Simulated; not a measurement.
Reactions of BClGaH₃, SMILES `Cl[BH][GaH2]`.

Program: an electronic-structure code. Geometries: PBE0-D4/def2-TZVP. ΔE: electronic, gas phase. CBS: MP2 limit from def2 TZ/QZ plus the TZ coupled-cluster correction, frozen cores. This one scheme is used for every species. Elements past krypton have def2 core potentials. For Br, Ga, Sb outer-core shells are correlated without core-valence functions, which leaves a few kJ/mol of doubt a bond. Scalar relativity is left out up to krypton. One conformer a species, not always the lowest.

```
                                                        reaction  CCSD/CBS(def2) (eV)
`Cl[BH][GaH2]` + `O[SiH2][SiH3]` → `[SiH3][SiH2]OBCl` + `[GaH3]`                -1.59
        `Cl[BH][GaH2]` + `OC(F)(F)F` → `FC(F)(F)OBCl` + `[GaH3]`                -1.33
                     `Cl[BH][GaH2]` + HCl → `[Cl][GaH2]` + `BCl`                -1.50
                          `Cl[BH][GaH2]` + H₂ → `BCl` + `[GaH3]`                -0.34
           `Cl[BH][GaH2]` + `[F][ZnH]` → `[F][Zn][GaH2]` + `BCl`                -0.74
      `Cl[BH][GaH2]` + `OCC(F)(F)F` → `FC(F)(F)COBCl` + `[GaH3]`                -1.50
                `Cl[BH][GaH2]` + `N=C=O` → `O=C=NBCl` + `[GaH3]`                -1.22
       `Cl[BH][GaH2]` + `[OH][SbH2]` → `[GaH2][O][SbH2]` + `BCl`                -0.97
                     `Cl[BH][GaH2]` + HBr → `[GaH2][Br]` + `BCl`                -1.62
```

Problem. Give the CCSD(T)/CBS values in the same order. (Estimate.)

Solution. The calculation gave: -1.58, -1.32, -1.48, -0.29, -0.72, -1.50, -1.21, -0.98, -1.60 eV.

Largest T1 diagnostic: 0.018, for `N=C=O`.

Wall-clock times of runs on species here (2 to 11 atoms): PBE0-D4/def2-TZVP relaxation (20 runs), 0.15 s to 2 min each on 2 to 4 threads, plus one NVIDIA H100 GPU for 2 of the runs; PBE0-D4/def2-TZVP vibrational analysis (17 runs), 0.15 s to 2.1 min each on 2 to 4 threads. They ran on various AMD EPYC, Arm Neoverse and Intel Xeon processors (where recorded). Some hosts and some GPUs were shared, and the program was a development build.
